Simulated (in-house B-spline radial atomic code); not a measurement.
Ionisation energies along the 72-electron series, configuration [Xe] 4f14 5d4, as differences of self-consistent energies. NIST's values go from ground level to ground level; the uncertainty of those that are theory runs from under 0.1 % in few-electron ions to several per cent in heavy many-electron ones. Computed with an all-electron radial atomic-structure program (B-spline basis): non-relativistic Hartree-Fock, average of the configuration, point nuclei.

This level leaves out relativity, spin-orbit splitting included, which matters for heavy ions.

```csv
ion,configuration after,ionisation energy (eV),IE/(q+1)² (eV),-ε less Coulomb ΔSCF (eV),tabulated value (eV),computed minus tabulated (eV)
W2+,[Xe] 4f14 5d3,24.9,2.7665,0.81881,26,-1.1
Re3+,[Xe] 4f14 5d3,39.2,2.4511,0.77079,39.1,0.1
Os4+,[Xe] 4f14 5d3,55.3,2.2106,0.74483,55,0.3
Ir5+,[Xe] 4f14 5d3,72.9,2.0246,0.72912,72,0.9
Pt6+,[Xe] 4f14 5d3,92.0,1.8771,0.719,91,1.0
Au7+,[Xe] 4f14 5d3,112.5,1.7574,0.71229,112,0.5
Hg8+,[Xe] 4f14 5d3,?,?,?,?,?
Tl9+,[Xe] 4f14 5d3,157.5,1.575,0.70497,158,-0.5
Pb10+,[Xe] 4f14 5d3,182.0,1.5039,0.70328,182,0.0
Bi11+,[Xe] 4f14 5d3,?,?,?,?,?
Po12+,[Xe] 4f14 5d3,?,?,?,?,?
At13+,[Xe] 4f14 5d3,262.9,1.3413,0.70283,263,-0.1
Rn14+,[Xe] 4f14 5d3,292.3,1.2992,0.70371,293,-0.7
Fr15+,[Xe] 4f14 5d3,323.0,1.2616,0.70493,324,-1.0
Ra16+,[Xe] 4f14 5d3,354.8,1.2277,0.70643,356,-1.2
Ac17+,[Xe] 4f14 5d3,387.8,1.197,0.70817,390,-2.2
```

Task: Fill in the row of Hg8+.

Result: ionisation energy (eV): 134.3; IE/(q+1)² (eV): 1.6584; -ε less Coulomb ΔSCF (eV): 0.70783; tabulated value (eV): 134; computed minus tabulated (eV): 0.3.

Task: Fill in the row of Bi11+.

Result: ionisation energy (eV): 207.7; IE/(q+1)² (eV): 1.4424; -ε less Coulomb ΔSCF (eV): 0.70249; tabulated value (eV): 208; computed minus tabulated (eV): -0.3.

Task: Fill in the row of Po12+.

Result: ionisation energy (eV): 234.7; IE/(q+1)² (eV): 1.3887; -ε less Coulomb ΔSCF (eV): 0.70239; tabulated value (eV): 235; computed minus tabulated (eV): -0.3.

Run times: 32 timed runs behind this took 0.07 to 0.26 s of wall time each (median 0.12 s), on one thread (processor not recorded).
